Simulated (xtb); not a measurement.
xtb input:

```bash
xtb mol.xyz --gfn 1 --sp --chrg 0 --uhf 0
```
mol.xyz:
```
4

B     -0.00000000    -0.00000000    -0.69204907
N      0.00000000     0.00000000     0.54091630
H     -0.00000000    -0.00000000    -1.85890057
H      0.00000000     0.00000000     1.53273184
```

Q: Predict the final energy.

A: -5.66466 Eh (GFN1-xTB).
